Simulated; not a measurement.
# Reading a saddle point

A first-order saddle point of SiNH8ClO, closed shell, PBE0-D4/def2-TZVP, with one imaginary mode of 1469i cm⁻¹:

```xyz
12
angstrom
Si -1.0052 -0.0881 -0.6709
H 0.1940 -1.3491 -0.3893
H -1.1136 -0.7475 -2.0002
H -2.0019 1.0281 -0.8304
Cl -1.9387 -0.8710 1.0432
H 1.0173 0.3931 0.6915
N 0.4206 1.0174 -0.3354
H 0.7980 -1.1389 0.4416
O 1.4226 -0.5429 1.2610
H 1.1193 0.9688 -1.0720
H 0.1374 1.9853 -0.2323
H 0.9502 -0.6551 2.0933
```

Program: an electronic-structure code. Basis: def2-TZVPP and def2-QZVPP. Cores are frozen in the correlated methods. Extrapolation: Hartree–Fock as exp(−7.88 √X), correlation as X^−2.97.

Task: Which contacts change along the imaginary mode, and what lies on either side? (A judgement: the text doesn't fix the answer.)

Result: By the calculation: The step is SiH₃Cl ([SiH3][Cl]) + H₂O + NH₃ → SiNH₄Cl ([NH2][SiH2][Cl]) + H₂O + H₂, with the molecules in contact on both sides. Shortening one way: Si1–N7, H2–H8, H6–O9; lengthening the same way: Si1–H2, H6–N7, H8–O9.
| pair | one side (Å) | saddle (Å) | other side (Å) |
| --- | --- | --- | --- |
| Si1–N7 | 2.24 | 1.84 | 1.70 |
| H2–H8 | 2.26 | 1.05 | 0.75 |
| H6–O9 | 2.02 | 1.17 | 0.97 |
| Si1–H2 | 1.49 | 1.76 | 4.26 |
| H6–N7 | 1.02 | 1.34 | 2.17 |
| H8–O9 | 0.96 | 1.19 | 2.53 |

Task: Which side is lower, and how far does the saddle lie above each? (Judge from chemistry; the value comes from the calculation.)

Result: Computed: The side with Si1–N7, H2–H8, H6–O9 short is lower by 16.2 kJ/mol; the saddle lies 194.0 kJ/mol above it and 177.8 kJ/mol above the other (CCSD(T) at an estimated basis limit (MP2 extrapolated from triple and quadruple zeta, plus CCSD(T) − MP2 in triple zeta); electronic energies).

T1 diagnostic: at most 0.011.

Labels in which every atom is bracketed show which atoms are joined, not bond orders.

For scale, one of the runs: CCSD(T)/def2-TZVPP, 258 basis functions, launched by `dft run in.yaml --threads 4 --pin off --events-out ev --progress --plain --max-ram 9574MiB`. The run took 2.9 min on 4 CPU threads of an Arm Neoverse V1 (shared host), with 5.8 GiB of host memory at its peak.
